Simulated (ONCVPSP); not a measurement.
Transferability test, ONCV potential for zirconium (Zr)

* Element: Zr
* Generator: ONCVPSP 4.0.1
* Type: optimised norm-conserving Vanderbilt (ONCV)
* Functional: PBEsol
* Relativity: scalar-relativistic
* Frozen core: [Ar] 3d10
* Valence charge: 12
* Reference configuration: 4s2 4p6 4d2 5s2
* Partial waves: 4s+5s: rc 2.20 bohr, ncon 4, nbas 7, qcut 4.5 1/bohr, 3 projectors, debl 3.7 Ha; 4p: rc 2.20 bohr, ncon 4, nbas 7, qcut 5.7 1/bohr, 2 projectors, debl 2.2 Ha; 4d: rc 2.10 bohr, ncon 5, nbas 9, qcut 3.8 1/bohr, 2 projectors, debl 1.7 Ha
* Local potential: polynomial inside 1.35 bohr (lpopt 3, dvloc0 0 Ha)
* Core correction: Teter function, fcfact 5.75, rcfact 1.45

Energies are relative to the spin-unpolarised reference configuration 4s2 4p6 4d2 5s2; without spin polarisation the order of configurations can differ from experiment.

```
valence configuration  charge  ΔE all-electron (eV)  error AE − PS (meV)
      4s2 4p6 4d2 5s1      +1                 7.171                 -2.4
      4s2 4p6 4d2 5s0      +2                20.081                  -12
      4s2 4p6 4d1 5s0      +3                42.666                 +3.6
  4s2 4p6 4d2 5s0 5p1      +1                10.917                 -6.4
```

Levels in the configuration 4s2 4p6 4d2 5s0:

| level | all-electron (eV) | pseudo (eV) |
| --- | --- | --- |
| 4s | -68.928 | -69.048 |
| 4p | -46.878 | -46.920 |
| 4d | -17.266 | -17.263 |

Cost: the ONCVPSP run behind this took 6.7 s (wall time) on one thread (processor not recorded).
